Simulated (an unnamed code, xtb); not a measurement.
One start, two levels: C2H8F2Si2 (intended: SMILES C[Si@@H](F)[Si@@H](C)F), torsions set: F3-Si2-Si4-F6 = 180 deg, H7-C1-Si2-Si4 = 60 deg, Si2-Si4-C5-H12 = -120 deg.

```xyz
14

C      0.3770     1.7555    -1.0191
Si     0.1474     1.1697     0.7378
F     -1.4036     1.5668     1.2664
Si     0.4150    -1.0448     0.8187
C     -0.8488    -1.8601    -0.2863
F      1.9660    -1.4421     0.2900
H     -0.3742     1.2666    -1.6727
H      0.2448     2.8560    -1.0617
H      1.3971     1.4915    -1.3660
H      1.1435     1.8145     1.6059
H      0.2323    -1.5092     2.2016
H     -1.4872    -2.5358     0.3190
H     -1.4802    -1.0821    -0.7621
H     -0.3292    -2.4466    -1.0715
```
Charge 0, spin multiplicity 1.

With GFN2-xTB as run in xtb the first stationary point (very flat minimum (lowest mode 14 cm⁻¹; its symmetry is not resolved)) lies 10.9 kcal/mol below the start; the intended bonds are there; point group C2.

Q: What does PBE0/def2-TZVP, restricted as run in the unnamed code give from the same start?

A: The same connectivity: the first stationary point (minimum) lies 9.54 kcal/mol below the start; the intended bonds are there; point group C2.
Distances (Å): C1–Si2 1.861, C1–H7 1.092, C1–H8 1.093, C1–H9 1.094, Si2–F3 1.615, Si2–Si4 2.360, Si2–H10 1.489, Si4–C5 1.861, Si4–F6 1.615, Si4–H11 1.489, C5–H12 1.093, C5–H13 1.094, C5–H14 1.092; angles (°): Si2–C1–H7 111.6, Si2–C1–H8 110.7, Si2–C1–H9 109.8, H7–C1–H8 108.4, H7–C1–H9 108.1, H8–C1–H9 108.1, C1–Si2–F3 108.8, C1–Si2–Si4 113.2, C1–Si2–H10 109.9, F3–Si2–Si4 106.9, F3–Si2–H10 106.8, Si4–Si2–H10 111.1, Si2–Si4–C5 113.2, Si2–Si4–F6 106.9 (the first ones only). PBE0: Another start of this set ends 0.20 kcal/mol lower at this level (same bonds; that end against this one: another conformation, C–Si–Si–C torsions 163° against 63°; C2). Bonds are judged by distance (1.2 times the sum of covalent radii, 1.32 for bridging hydrogen, 1.5 where pieces are held stiffly; atoms across a flat four-ring of two O, N, S or halogen bridges, and doubly bridged s-block atoms, are not joined).
